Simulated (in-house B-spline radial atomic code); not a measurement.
**How G0W0 and RPA depend on the start: Fr**

Configuration [Rn] 7s1, highest spin. Computed with a B-spline radial code for spherical atoms: all electrons, scalar-relativistic (spin-free one-electron X2C), finite nucleus, each spin shell either full or empty, empty states to l = 9 with an (l + 1/2)⁻⁴ tail; G0W0 by contour deformation at full frequency.

Without the two-electron picture change, the correlation of inner shells comes somewhat too large for so heavy an element.

RPA overbinds a lone outer s electron by self-correlation, and G0W0 tends to as well.

```json
{"start": "Hartree-Fock", "mean-field 7s up (eV)": "-3.607", "G0W0 (eV)": "-4.200", "QP weight": "0.953", "RPA correlation (Eh)": "-7.2772"}
{"start": "LDA VWN5", "mean-field 7s up (eV)": "-2.484", "G0W0 (eV)": "-4.242", "QP weight": "0.724", "RPA correlation (Eh)": "-7.7758"}
{"start": "PBE0", "mean-field 7s up (eV)": "-2.753", "G0W0 (eV)": "-4.266", "QP weight": "0.853", "RPA correlation (Eh)": "-7.6335"}
{"start": "r2SCAN", "mean-field 7s up (eV)": "-2.420", "G0W0 (eV)": "-4.235", "QP weight": "0.756", "RPA correlation (Eh)": "-7.6794"}
{"start": "HSE06", "mean-field 7s up (eV)": "-2.475", "G0W0 (eV)": "-4.191", "QP weight": "0.714", "RPA correlation (Eh)": "-7.6472"}
{"start": "B3LYP (VWN-RPA)", "mean-field 7s up (eV)": "-2.692", "G0W0 (eV)": "-4.279", "QP weight": "0.832", "RPA correlation (Eh)": "-7.6618"}
{"start": "SCAN", "mean-field 7s up (eV)": "-2.454", "G0W0 (eV)": "-4.257", "QP weight": "0.787", "RPA correlation (Eh)": "-7.6874"}
{"start": "BHandHLYP", "mean-field 7s up (eV)": "-3.046", "G0W0 (eV)": "?", "QP weight": "?", "RPA correlation (Eh)": "?"}
{"start": "CAM-B3LYP", "mean-field 7s up (eV)": "-3.408", "G0W0 (eV)": "-4.301", "QP weight": "0.933", "RPA correlation (Eh)": "-7.6031"}
{"start": "LC-wPBE", "mean-field 7s up (eV)": "-3.992", "G0W0 (eV)": "-4.257", "QP weight": "0.955", "RPA correlation (Eh)": "-7.6051"}
{"start": "wB97X", "mean-field 7s up (eV)": "-3.785", "G0W0 (eV)": "-4.256", "QP weight": "0.951", "RPA correlation (Eh)": "-7.5756"}
{"start": "PBEsol", "mean-field 7s up (eV)": "-2.372", "G0W0 (eV)": "-4.162", "QP weight": "0.639", "RPA correlation (Eh)": "-7.7716"}
{"start": "r2SCAN0", "mean-field 7s up (eV)": "-2.826", "G0W0 (eV)": "?", "QP weight": "?", "RPA correlation (Eh)": "?"}
```

(1) What G0W0 level, weight and RPA correlation energy follow from the BHandHLYP start?

(2) What G0W0 level, weight and RPA correlation energy follow from the r2SCAN0 start?

(3) How much of the dependence on the start does G0W0 remove?

## Answers

(1) G0W0 level -4.278 eV, weight 0.913, RPA correlation -7.5091 hartree.

(2) G0W0 level -4.281 eV, weight 0.864, RPA correlation -7.5743 hartree.

(3) The mean-field levels span 1.62 eV and the G0W0 levels 0.14 eV. Against 4.073 eV (NIST, measured) the G0W0 removal energies are off by +0.09 to +0.23 eV, with spin-orbit coupling, Breit and QED terms left out.

Cost: 10 timed runs behind this took 14 to 20 s of wall time each (median 17 s), on one thread (processor not recorded).
